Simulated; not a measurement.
Methyldiphenylsulfonium 2,4-difluorobenzenesulfonate (C₁₉H₁₆F₂O₃S₂). The state is a triplet with charge 0. Geometry PBE-D4/def2-SVP, that of the neutral singlet.

Cartesian coordinates in Å:
```
C -0.5232 1.4861 -0.3275
S 0.4973 0.4865 0.7882
C 0.8701 1.7560 2.0467
C -0.1173 2.3647 2.8406
C 0.2621 3.3502 3.7609
C 1.6132 3.7212 3.8855
C 2.5909 3.1042 3.0917
C 2.2217 2.1132 2.1667
C -0.6714 -0.5230 1.7314
C -0.2504 -0.9449 3.0038
C -1.0938 -1.7756 3.7539
C -2.3325 -2.1792 3.2304
C -2.7230 -1.7590 1.9504
C -1.8927 -0.9307 1.1790
H -1.2312 2.0914 0.2664
H -1.0339 0.7907 -1.0403
H 0.1973 2.1239 -0.8716
H -1.1707 2.0582 2.7531
H -0.5026 3.8315 4.3889
H 1.9036 4.4953 4.6117
H 3.6486 3.3904 3.1918
H 2.9798 1.6156 1.5422
H 0.7188 -0.6245 3.4137
H -0.7744 -2.1116 4.7517
H -2.9908 -2.8347 3.8202
H -3.6803 -2.0928 1.5233
H -2.1814 -0.6633 0.1487
O -1.8392 -0.6416 -1.9600
S -0.7387 -1.6842 -1.9217
O -1.2103 -3.0859 -1.8267
O 0.3468 -1.3063 -0.9282
C 0.0813 -1.5419 -3.5317
C 0.0909 -2.6442 -4.3982
C 0.7136 -2.5739 -5.6525
C 1.3329 -1.3745 -6.0243
F 1.9368 -1.2846 -7.2238
C 1.3465 -0.2541 -5.1826
C 0.7173 -0.3582 -3.9386
F 0.7313 0.7205 -3.1303
H -0.4085 -3.5610 -4.0508
H 0.7281 -3.4290 -6.3425
H 1.8374 0.6790 -5.4898
```

Single mean-field runs in def2-TZVP are fitted with def2-universal-jkfit. At PBE-D4/def2-TZVP the gap within one spin of the charge 0 triplet nearly closes, so an electron or hole may be smeared out by delocalisation error. In the triplet geometry the species has come apart into loosely held pieces. At PBE0-D4/def2-TZVP a singlet of charge 0 lies 3.93 eV below the triplet at the same geometry.

(1) Estimate the α-spin orbital energies around the gap (eV) with PBE-D4/def2-TZVP, PBE0-D4/def2-TZVP.

Results:

(1) 
```csv
orbital,PBE-D4/def2-TZVP,PBE0-D4/def2-TZVP
HOMO−5,-6.73,-7.75
HOMO−4,-6.65,-7.59
HOMO−3,-6.63,-7.29
HOMO−2,-6.43,-6.85
HOMO−1,-6.17,-6.77
HOMO,-2.56,-4.29
LUMO,-2.10,-1.55
LUMO+1,-1.90,-1.37
LUMO+2,-1.69,-0.90
LUMO+3,-1.62,-0.39
LUMO+4,-1.54,-0.24
LUMO+5,-0.81,0.02
β HOMO,-6.12,-6.76
β LUMO,-6.09,-5.68
```

Wall time of the runs with 42 atoms in the input: PBE0-D4/def2-TZVP single point, 13 s; PBE-D4/def2-TZVP single point, 18 s. They ran on one NVIDIA H100 GPU, with 2 threads of AMD EPYC 7R13. Launch command: `dft run in.yaml --threads 2 --pin off --events-out ev --progress --plain --max-ram 32768MiB --backend cuda --devices 0, --max-vram 18GiB`. This isn't a like-for-like benchmark. The hosts and some GPUs were shared with other jobs. The program was a development build.
